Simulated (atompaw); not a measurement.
**Cutoff test, oxygen, PAW (atompaw)**

oxygen (O), PAW, made with atompaw 4.2.0.5 (PBE, non-relativistic). Core [He], reference 2s2 2p4. Waves: 2s (bound); 2s channel at -0.85 Ry; 2p (bound); 2p channel at 3.05 Ry; 3d channel at 0.35 Ry. Local part: troulliermartins scheme with l = 3 at 0.5 Ry, radius 1.95 bohr. Core correction: smooth core density matched at 1.30 bohr. Augmentation charge: besselshape compensation charge, radius 2.00 bohr; PAW radius 2.15 bohr; waves and projectors: bloechl.

The pseudo-atom Hamiltonian at the reference potential is diagonalised in spherical Bessel functions j_l(qr) that vanish at 20 bohr, with q² up to the cutoff. All-electron valence levels (Ry): 2s -1.7577, 2p -0.6643.

How do the lowest levels (Ry) of each channel move with the cutoff, and are there ghosts?

```csv
cutoff (Ry),s #1,s #2,p #1,p #2,d #1,f #1,f #2,Σ f·Δε (mRy)
8,-1.6975,-0.0099,-0.4611,0.0420,0.0789,0.1203,0.2623,932.8
10,-1.7314,-0.0111,-0.5386,0.0410,0.0789,0.1203,0.2623,555.1
15,-1.7546,-0.0121,-0.6357,0.0398,0.0789,0.1203,0.2623,120.5
18,-1.7572,-0.0122,-0.6506,0.0396,0.0789,0.1203,0.2623,55.8
25,-1.7574,-0.0123,-0.6630,0.0393,0.0789,0.1203,0.2623,5.6
30,-1.7575,-0.0123,-0.6641,0.0393,0.0789,0.1203,0.2623,1.1
40,-1.7577,-0.0123,-0.6642,0.0393,0.0789,0.1203,0.2623,0.2
45,-1.7577,-0.0123,-0.6642,0.0393,0.0789,0.1203,0.2623,0.1
400,-1.7577,-0.0123,-0.6643,0.0393,0.0789,0.1203,0.2623,0.0
```

Result: no extra level below or beside the all-electron valence levels (s, p, d, f tested); 10 mRy is reached at 25 Ry and 1 mRy at 35 Ry.

The atompaw run behind this needed 0.83 s (wall time) on one thread (processor not recorded).
